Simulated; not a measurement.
Th III, configuration [Rn] 5f1 6d1 (the NIST ground configuration).

All-electron calculation, scalar-relativistic Kohn-Sham, BLYP, spin-polarised, spherical densities, finite nucleus; open shells are filled with parallel spins first (spin-orbit coupling, left out, can overturn this in heavy ions); Fermi nuclear charge, rms radius 5.7848 fm. Program: a radial shooting solver on a logarithmic mesh with Libxc functionals.

Energy parts (eV):
part                       energy
total                  -719306.56
kinetic                 837523.74
electron-nucleus      -1812354.81
Hartree                 267888.40
exchange-correlation    -12363.88

Orbitals (lengths in bohr, moments of r in powers of bohr; <r^-3> diverges for s and p1/2; r(90%) holds 90 % of the orbital's charge):
| orbital | occ. | eigenvalue (eV) | <r^-3> | <r> | r(90%) | <r^4> |
|---|---|---|---|---|---|---|
| 1s down | 1 | -109928.0 | - | 0.01410 | 0.0261 | 2.202e-07 |
| 1s up | 1 | -109928.0 | - | 0.01410 | 0.0261 | 2.202e-07 |
| 2s up | 1 | -20394.08 | - | 0.05923 | 0.0924 | 0.00003047 |
| 2s down | 1 | -20394.07 | - | 0.05923 | 0.0924 | 0.00003047 |
| 2p up | 3 | -17081.44 | 43290 | 0.05486 | 0.0897 | 0.00002714 |
| 2p down | 3 | -17081.43 | 43290 | 0.05486 | 0.0897 | 0.00002714 |
| 3s up | 1 | -5117.510 | - | 0.1528 | 0.224 | 0.001077 |
| 3s down | 1 | -5117.439 | - | 0.1528 | 0.224 | 0.001077 |
| 3p up | 3 | -4192.041 | 10410 | 0.1565 | 0.234 | 0.001264 |
| 3p down | 3 | -4191.967 | 10410 | 0.1565 | 0.234 | 0.001264 |
| 3d up | 5 | -3358.685 | 1180 | 0.1422 | 0.220 | 0.0009739 |
| 3d down | 5 | -3358.623 | 1180 | 0.1422 | 0.220 | 0.0009739 |
| 4s up | 1 | -1292.366 | - | 0.3318 | 0.475 | 0.02209 |
| 4s down | 1 | -1292.308 | - | 0.3318 | 0.475 | 0.02209 |
| 4p up | 3 | -989.6039 | 2702 | 0.3565 | 0.515 | 0.03039 |
| 4p down | 3 | -989.5544 | 2702 | 0.3565 | 0.515 | 0.03039 |
| 4d up | 5 | -674.6676 | 277.6 | 0.3707 | 0.549 | 0.03863 |
| 4d down | 5 | -674.6133 | 277.6 | 0.3707 | 0.549 | 0.03862 |
| 4f up | 7 | -337.4316 | 61.16 | 0.3703 | 0.576 | 0.04690 |
| 4f down | 7 | -337.3523 | 61.16 | 0.3703 | 0.576 | 0.04686 |
| 5s up | 1 | -291.1061 | - | 0.6979 | 0.986 | 0.4162 |
| 5s down | 1 | -290.8301 | - | 0.6976 | 0.985 | 0.4155 |
| 5p up | 3 | -198.8897 | 617.2 | 0.7859 | 1.12 | 0.6884 |
| 5p down | 3 | -198.5284 | 618.2 | 0.7854 | 1.12 | 0.6867 |
| 5d up | 5 | -99.5270 | 50.54 | 0.9329 | 1.36 | 1.491 |
| 5d down | 5 | -99.0592 | 50.68 | 0.9319 | 1.36 | 1.483 |
| 6s up | 1 | -56.0338 | - | 1.551 | 2.20 | 10.32 |
| 6s down | 1 | -55.3101 | - | 1.548 | 2.20 | 10.26 |
| 6p up | 3 | -34.1103 | 98.74 | 1.900 | 2.73 | 24.28 |
| 6p down | 3 | -33.3103 | 99.21 | 1.899 | 2.74 | 24.35 |
| 7s up | 0 | -14.6006 | - | 3.634 | 5.14 | 304.3 |
| 7s down | 0 | -14.1268 | - | 3.690 | 5.22 | 322.8 |
| 6d up | 1 | -13.9917 | 4.444 | 2.871 | 4.26 | 139.6 |
| 5f up | 1 | -13.8239 | 4.017 | 1.663 | 2.74 | 26.44 |
| 6d down | 0 | -13.2899 | 4.277 | 2.922 | 4.36 | 152.4 |
| 5f down | 0 | -13.1264 | 4.055 | 1.663 | 2.75 | 27.29 |
| 7p up | 0 | -9.9948 | 16.44 | 4.578 | 6.50 | 773.0 |

The highest occupied level is 5f up at -13.824 eV. The configuration is held as typed, so some empty levels lie below it. The spin density at the nucleus is -11.875 e/bohr^3 (1s -0.006, 2s -0.443, 3s -1.319, 4s 1.548, 5s -6.803, 6s -4.851). Spin moment in Bohr magnetons: 2. Summed over all electrons, <r^2> = 63.07 bohr^2, which gives a Langevin (diamagnetic) susceptibility term of -50 x 10^-6 cm^3/mol. The electron density at the nucleus is 5.73e+06 e/bohr^3 (large components only). For comparison, the ionisation energy in NIST's Atomic Spectra Database is 18.32 eV (semi-empirical). In exact Kohn-Sham theory the highest level is minus the ionisation energy, but local and semilocal functionals leave it too shallow, through self-interaction and a potential that decays too fast; potentials with the right tail come closer. The density falls to 0.001 e/bohr^3 at r = 4.15 bohr.

Run time: the run behind this needed 0.48 s on one thread (processor not recorded).
